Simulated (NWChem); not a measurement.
|  | SMILES | formula | geometry optimised at |
|---|---|---|---|
| A | [F][Sn][I] | SnIF, singlet | PBE0/def2-SVP |
| B | [OH][Pb][Cl] | PbHOCl, singlet | PBE-D3(BJ)/def2-SVP |
| C | FC(F)(F)B | CH2BF3 | PBE0/def2-SVP |
| D | S[SiH](S)S | SiH4S3 | PBE-D3(BJ)/def2-SVP |

Rank by dipole moment, lowest first, as NWChem gives it at B3LYP/def2-SVP; def2 core potentials past Kr. Flexible species stand in one conformer each, which need not be the lowest.

C (1.63 D), D (2.13 D), A (3.21 D), B (5.16 D)
